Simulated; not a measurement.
The numbers below are computed, except where a source is named.
Neutral copernicium inside a hard spherical wall (all orbitals vanish at R), configuration held at [Rn] 5f14 6d10 7s2 and not refilled when levels cross. Level of theory: scalar-relativistic Kohn-Sham, LDA (Slater exchange, Perdew-Wang correlation), spin-polarised, spherical densities, finite nucleus; Fermi nuclear charge, rms radius 6.07 fm (estimated from 0.836 A^(1/3) + 0.57 fm) (a radial shooting solver on a logarithmic mesh with Libxc functionals). Eigenvalues in eV for spin up, with the zero of energy where the potential of the charges vanishes at infinity; a dash marks a level that is unbound or too diffuse for the functional's potential to be trusted. A positive occupied level is held by the wall or, in an anion where self-interaction has pushed it up, behind a barrier. The pressure on the wall is -dE/dV.

| R (bohr) | E (hartree) | kinetic (hartree) | e(5f) | e(6p) | e(7s) | e(6d) | e(7p, empty) | e(7d, empty) | pressure (GPa) |
|---|---|---|---|---|---|---|---|---|---|
| free | -46886.9235 | 62011.063 | -72.722 | -61.499 | -9.550 | -8.331 | -0.961 | - | 0 |
| 20 | -46886.9235 | 62011.063 | -72.722 | -61.499 | -9.550 | -8.331 | -0.960 | 1.013 | < 0.0001 |
| 15 | -46886.9235 | 62011.063 | -72.722 | -61.499 | -9.550 | -8.331 | -0.955 | 1.618 | < 0.0001 |
| 12 | -46886.9235 | 62011.063 | -72.722 | -61.499 | -9.550 | -8.331 | -0.930 | 2.319 | < 0.0001 |
| 10 | -46886.9234 | 62011.063 | -72.720 | -61.497 | -9.548 | -8.329 | -0.858 | 3.183 | 0.000684 |
| 8 | -46886.9230 | 62011.069 | -72.692 | -61.469 | -9.525 | -8.304 | -0.575 | 4.945 | 0.0286 |
| 6 | -46886.9108 | 62011.190 | -72.278 | -61.070 | -9.169 | -7.943 | 0.798 | 9.741 | 1.34 |
| 3.5 | -46886.0366 | 62016.239 | -62.782 | -52.453 | 0.658 | 0.200 | 19.328 | 45.723 | 310 |
| 3 | -46884.6347 | 62023.041 | -54.309 | -45.161 | 11.566 | 7.945 | 37.194 | 73.401 | 1170 |
| 2.5 | -46880.4764 | 62041.758 | -37.847 | -31.192 | 37.715 | 24.592 | 77.104 | 128.65 | 5280 |
| 1.5 | -46799.7655 | 62354.808 | 86.509 | 106.59 | 357.67 | 205.91 | 484.43 | 605.88 | 287000 |

Time and hardware: 11 timed runs behind this took 0.31 to 0.38 s of wall time each (median 0.36 s), on one thread (processor not recorded).
